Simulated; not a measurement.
Minus the highest occupied eigenvalue as an estimate of the ionisation energy, In20+ to In39+. The LB94 potential has the -1/r tail that LDA and GGA lack but no energy functional. All-electron calculation, Dirac Kohn-Sham, LB94 model potential, spin-unpolarised, spherical densities, finite nucleus; open shells fill j = l - 1/2 first; Fermi nuclear charge, rms radius 4.6156 fm. Program: a radial shooting solver on a logarithmic mesh with Libxc functionals.

species	configuration	HOMO	-e(HOMO) (eV)	<r> (bohr)	IE, NIST (eV)	kind
In20+	[Ar] 3d10 4s1	4s1/2	602.56	0.725	593.4	semi-emp.
In21+	[Ar] 3d10	3d5/2	1035.5	0.316	1043	theory
In22+	[Ar] 3d9	3d5/2	1104.8	0.312	1109	theory
In23+	[Ar] 3d8	3d5/2	1175.7	0.307	1181	theory
In24+	[Ar] 3d7	3d5/2	1248.2	0.303	1255	theory
In25+	[Ar] 3d6	3d5/2	1322.3	0.298	1328	theory
In26+	[Ar] 3d5	3d5/2	1397.9	0.294	1413	theory
In27+	[Ar] 3d4	3d3/2	1485.3	0.287	1496	theory
In28+	[Ar] 3d3	3d3/2	1564.7	0.284	1575	theory
In29+	[Ar] 3d2	3d3/2	1645.6	0.280	1659	theory
In30+	[Ar] 3d1	3d3/2	1727.9	0.276	1738	theory
In31+	[Ar]	3p3/2	1958.1	0.312	1961	semi-emp.
In32+	[Ne] 3s2 3p5	3p3/2	2032.8	0.309	2029	semi-emp.
In33+	[Ne] 3s2 3p4	3p3/2	2108.4	0.307	2111	semi-emp.
In34+	[Ne] 3s2 3p3	3p3/2	2184.8	0.304	2207	semi-emp.
In35+	[Ne] 3s2 3p2	3p1/2	2316.3	0.294	2317	semi-emp.
In36+	[Ne] 3s2 3p1	3p1/2	2396.2	0.291	2373	semi-emp.
In37+	[Ne] 3s2	3s1/2	2560.4	0.304	2555	semi-emp.
In38+	[Ne] 3s1	3s1/2	2637.8	0.302	2628.8	semi-emp.
In39+	[Ne]	2p3/2	6090.7	0.111	6126	semi-emp.

Reference values: NIST Atomic Spectra Database (exp. = measured, semi-emp. = semi-empirical, theory = theoretical value adopted there). Spin polarisation and multiplet splitting are left out.

Beside tabulated values, note that spin-unpolarised runs miss the spin-polarisation part of the exchange energy of open shells.

Cost: 20 timed runs behind this took 0.04 to 0.09 s of wall time each (median 0.07 s), on one thread (processor not recorded).
